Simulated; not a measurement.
Reactions of F2GeH2 (`[F][GeH2][F]`).

Program: an electronic-structure code. Geometries: PBE0-D4/def2-TZVP. ΔE: electronic, gas phase. CCSD(T)/CBS adds triple-zeta CCSD(T) − MP2 to the extrapolated MP2 energy (def2 sets, frozen cores). This one scheme is used for every species, atoms too. DFT in def2-TZVPP. Open shells (•) are unrestricted, without spin–orbit coupling. Spin–orbit coupling would lower the free atoms: a little for F. Elements past krypton have def2 core potentials. For Ga, Ge, Te outer-core shells are correlated without core-valence functions, so the limit isn't a true one: a few kJ/mol of doubt a bond, and 10 to 20 or more in all where bonds break to atoms. Scalar relativity is left out up to krypton. One conformer a species, not always the lowest.

```
                                                          reaction  revPBE-D4 (kJ/mol)  PBE-D4 (kJ/mol)  PBE0-D4 (kJ/mol)
                                `[F][GeH2][F]` → `[F][Ge][F]` + H₂                  24               32                57
        `[F][GeH2][F]` + `C=CCCC` → `C=C[CH2][GeH]([F])[F]` + `CC`                 -45              -47               -45
               `[F][GeH2][F]` + `[GaH3]` → `[F][GeH2][GaH2]` + H–F                  26               24                26
`[F][GeH2][F]` + `CC[SiH2]C#N` → `N#[C][GeH]([F])[F]` + `CC[SiH3]`                  41               43                44
`[F][GeH2][F]` + `[CH3][Zn][TeH]` → `[CH3][Zn][Te][GeH2][F]` + H–F                 -21              -23               -26
                   `[F][GeH2][F]` + `[OH]`• → `[F][GeH][F]`• + H₂O                -160             -170              -147
                      `[F][GeH2][F]` + HCl → `[F][GeH2][Cl]` + H–F                 -12              -11               -14
                                `[F][GeH2][F]` → F• + `[F][GeH2]`•                 534              557               539
```

Q: Give the CCSD(T)/CBS values in the same order. (Best estimate.)

A: the program gave: 48, -46, 29, 43, -26, -141, -11, 569 kJ/mol.

Largest T1 diagnostic: 0.015, for `[F][Ge][F]`.

Wall-clock times of runs on species here (2 to 15 atoms): revPBE-D4/def2-TZVPP single point (20 runs), 0.1 to 8.1 s each on 2 to 4 threads, plus one NVIDIA H100 GPU for 2 of the runs; PBE0-D4/def2-TZVP vibrational analysis (18 runs), 0.15 s to 2.6 min each on 2 to 4 threads, plus one NVIDIA H100 GPU for 2 of the runs. They ran on AMD EPYC 7R13 or Arm Neoverse V2 (where recorded). Some hosts and some GPUs were shared, and the program was a development build.
